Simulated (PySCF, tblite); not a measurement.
Isomers of C6H10FSi (doublet state), one GFN2-xTB conformer each. Single-point energies are computed at B3LYP/pcH-1 (PySCF, gas phase, no added dispersion term), electronic only. GFN2-xTB treats the open shell by occupation alone, and not every SCF solution was tested for stability.

Question: Rank them by B3LYP/pcH-1 energy, lowest first (kcal/mol).
A. `[CH3:1]/[CH:2]=[C:3]\[Si@H:4]1[CH2:5][C@@H:6]([F:7])[CH2:8]1` (doublet state) with C2–C3–Si4–C5 -136°, C3–Si4–C5–C6 127°, Si4–C5–C6–F7 -135°, C5–C6–C8–Si4 15°, C3–Si4–C8–C6 -124°
B. `[CH3:1]/[C:2]=[CH:3]\[Si@H:4]1[CH2:5][C@@H:6]([F:7])[CH2:8]1` (doublet state) with C2–C3–Si4–C5 -45°

Answer: A (0.0), B (3.9).

Neighbours under 5.0 kcal/mol apart (C/C=[C]\[Si@H]1C[C@@H](F)C1 and C/[C]=C\[Si@H]1C[C@@H](F)C1) can change places with a better method, another conformer or zero-point energy. GFN2-xTB itself gives, in the same order: 0.0, 3.7. Both levels put the same isomer lowest.

What happens when harmonic zero-point energies from GFN2-xTB frequencies are added?

```json
{"SMILES": "C/C=[C]\\[Si@H]1C[C@@H](F)C1", "ZPE (kcal/mol)": "86.7", "electronic (kcal/mol)": "0.0", "with ZPE (kcal/mol)": "0.0"}
{"SMILES": "C/[C]=C\\[Si@H]1C[C@@H](F)C1", "ZPE (kcal/mol)": "86.5", "electronic (kcal/mol)": "3.9", "with ZPE (kcal/mol)": "3.6"}
```

The zero-point energies span 0.2 kcal/mol. The order is unchanged.

Wall time of the runs with 18 atoms in the input: PySCF (2 runs), 2 to 2.2 min each. They ran on one thread of Arm Neoverse V1 or Arm Neoverse V2. The times give a sense of scale. The hosts were shared with other jobs.
